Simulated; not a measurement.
Reaction (ligand exchange at the Si–C bond): `F[SiH2][CH2][AlH2]` + `CO[SiH](O)F` → `CO[SiH](F)O[SiH2]F` + `[CH3][AlH2]`

Calculated with an electronic-structure code (gas phase, PBE0-D4/def2-TZVP geometries, no zero-point term in ΔE). CBS: MP2 limit from def2 TZ/QZ plus the TZ coupled-cluster correction, frozen cores. This one scheme is used for every species. One conformer a species, not always the lowest.

| level | ΔE (eV) |
| --- | --- |
| MP2/def2-TZVPP | -1.10 |
| CCSD/CBS(def2) | -1.13 |

(1) What does CCSD(T)/CBS give? (Estimate.)

Largest T1 diagnostic among the species: 0.012.

## Answers

(1) The program gave: -1.10 eV. The listed levels differ from it by 0.00, -0.03 eV.

In def2-TZVPP, CCSD(T) changes the Hartree–Fock value by +0.20 eV (the triples alone add +0.03 eV) and MP2 changes it by +0.21 eV. From PBE to PBE0 (25 % exact exchange), in def2-TZVPP and without D4, ΔE moves by −0.05 eV.

CCSD(T)/CBS has its own doubt, a few kJ/mol and more with outer-core shells, so smaller differences from it don't rank the levels.

Wall times of runs on species here: PBE0-D4/def2-TZVP vibrational analysis (3 runs), 36 s to 2.9 min each. They ran on 2 to 4 threads of Arm Neoverse V1 (where recorded). Some shared hosts; development build.
